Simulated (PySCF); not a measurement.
Intended: Cl5Sb, singlet, geometry from GFN2-xTB (all electrons, no relativity), M06L/STO-3G run with PySCF.

The PySCF input:
```python
from pyscf import gto, scf, dft

mol = gto.Mole()
mol.atom = '''
Sb
Cl 1 2.351799
Cl 1 2.390069 2 90.000000
Cl 1 2.390069 2 90.000000 3 -180.000000
Cl 1 2.351799 2 120.000000 3 -90.000000
Cl 1 2.351799 5 120.000000 3 -90.000000
'''
mol.basis = 'sto-3g'
mol.verbose = 5
mol.build()

mf = dft.RKS(mol)
mf.xc_code = 'm06l'
mf.kernel()
```

Output, abridged:

```
PySCF version 2.14.0

[INPUT] verbose = 5
[INPUT] max_memory = 4000
[INPUT] num. atoms = 6
[INPUT] num. electrons = 136
[INPUT] charge = 0
[INPUT] spin (= nelec alpha-beta = 2S) = 0
[INPUT] symmetry False subgroup None
[INPUT] Mole.unit = angstrom
[INPUT] Symbol           X                Y                Z      unit          X                Y                Z       unit  Magmom
[...]
[INPUT] ---------------- BASIS SET ----------------
[INPUT] l, kappa, [nprim/nctr], expnt,             c_1 c_2 ...
[INPUT] Sb
[...]
                                1017.676657       0.5353281423
                                275.4230189       0.4446345422
[...]
                                114.3749494       0.3995128261
                                37.19828336       0.7001154689
[...]
                                19.07114112       0.2175436044
                                7.358239131       0.9166769611
[...]
                                2.383366187       0.0576109534
                                1.049163663       1.115578745
[...]
                                0.3515585034      -0.1972567438
                                0.1552895732      1.375495512
[...]
                                114.3749494       0.6076837186
                                37.19828336       0.3919573931
[...]
                                19.07114112       0.5777664691
                                7.358239131       0.4846460366
[...]
                                2.383366187       0.5852047641
                                1.049163663       0.543944204
[...]
                                0.3515585034      0.629032369
                                0.1552895732      0.6662832743
[...]
                                19.07114112       0.6555473627
                                7.358239131       0.286573259
[...]
                                2.383366187       0.6686785577
                                1.049163663       0.3052468245
[INPUT] Cl
[...]
                                109.5358542       0.5353281423
                                29.64467686       0.4446345422
[...]
                                9.053563477       0.3995128261
                                2.944499834       0.7001154689
[...]
                                0.5940934274      0.2255954336
                                0.232524141       0.900398426
[...]
                                9.053563477       0.6076837186
[...]
 -6.82941512e+00 -6.82929699e+00 -6.82928899e+00 -6.81295660e+00
 -6.81295455e+00 -6.81288355e+00 -6.81180661e+00 -6.81162653e+00
 -6.81162257e+00 -6.80151036e+00 -6.80085628e+00 -6.78475059e+00
 -6.78475058e+00 -6.78464174e+00 -6.78464174e+00 -4.61417741e+00
 -3.49991325e+00 -3.49991279e+00 -3.49780874e+00 -1.02076050e+00
 -1.01704290e+00 -1.01703970e+00 -1.00931843e+00 -1.00931735e+00
 -7.67963183e-01 -7.24458951e-01 -7.24458690e-01 -7.10584833e-01
 -6.82352496e-01 -4.71458935e-01 -3.84391963e-01 -3.84391770e-01
 -3.78911708e-01 -2.76401540e-01 -2.65627022e-01 -2.65626117e-01
 -2.64642950e-01 -2.64642870e-01 -2.56592959e-01 -2.47516906e-01
 -2.35410977e-01 -2.35410776e-01 -2.25702792e-01 -2.25702300e-01
 -9.57141694e-02 -2.61776279e-02 -2.61774166e-02  2.46975113e-02]
nelec by numeric integration = 135.99999573638894
E1 = -14542.385761133297  E2 = 4638.8773256200575  Ecoul = 4932.852651846241  Exc = -293.97532622618377
cycle= 8 E= -8516.06093315063  delta_E= -9.46e-11  |g|= 1.95e-08  |ddm|= 2.8e-05
[...]
  mo_energy =
[-1.05935917e+03 -1.55635386e+02 -1.48475524e+02 -1.48475524e+02
 -1.48475258e+02 -9.92514816e+01 -9.92514793e+01 -9.92514790e+01
 -9.92217116e+01 -9.92216964e+01 -2.91101698e+01 -2.65526387e+01
 -2.65526385e+01 -2.65518815e+01 -1.85394924e+01 -1.85394912e+01
 -1.85388238e+01 -1.85388238e+01 -1.85386771e+01 -8.93253081e+00
 -8.93239673e+00 -8.93239650e+00 -8.90504247e+00 -8.90440172e+00
 -6.82941513e+00 -6.82929699e+00 -6.82928901e+00 -6.81295661e+00
 -6.81295456e+00 -6.81288355e+00 -6.81180662e+00 -6.81162654e+00
 -6.81162257e+00 -6.80151034e+00 -6.80085627e+00 -6.78475057e+00
 -6.78475057e+00 -6.78464172e+00 -6.78464172e+00 -4.61417742e+00
 -3.49991326e+00 -3.49991280e+00 -3.49780875e+00 -1.02076051e+00
 -1.01704291e+00 -1.01703971e+00 -1.00931844e+00 -1.00931735e+00
 -7.67963187e-01 -7.24458960e-01 -7.24458694e-01 -7.10584829e-01
 -6.82352494e-01 -4.71458938e-01 -3.84391967e-01 -3.84391777e-01
 -3.78911706e-01 -2.76401540e-01 -2.65627021e-01 -2.65626120e-01
 -2.64642953e-01 -2.64642877e-01 -2.56592965e-01 -2.47516910e-01
 -2.35410970e-01 -2.35410769e-01 -2.25702786e-01 -2.25702295e-01
 -9.57141728e-02 -2.61776340e-02 -2.61774212e-02  2.46975099e-02]
nelec by numeric integration = 135.99999573638894
E1 = -14542.38576156108  E2 = 4638.877326047887  Ecoul = 4932.852652269306  Exc = -293.97532622141864
Extra cycle  E= -8516.06093315059  delta_E= 4.73e-11  |g|= 3.2e-08  |ddm|= 1.98e-07
converged SCF energy = -8516.06093315059
```

Problem. Find the mistake and give the fix.

Solution. The functional was set on a name that is no attribute, so the default LDA ran. The run ends without an error, but with the wrong result: -8516.06093 Eh against -8529.73486 Eh for the correct input (13.67 Eh). Signs: functional in use LDA,VWN in place of m06l. Mend: mf.xc.
```diff
 mf = dft.RKS(mol)
-mf.xc_code = 'm06l'
+mf.xc = 'm06l'
 mf.kernel()
```
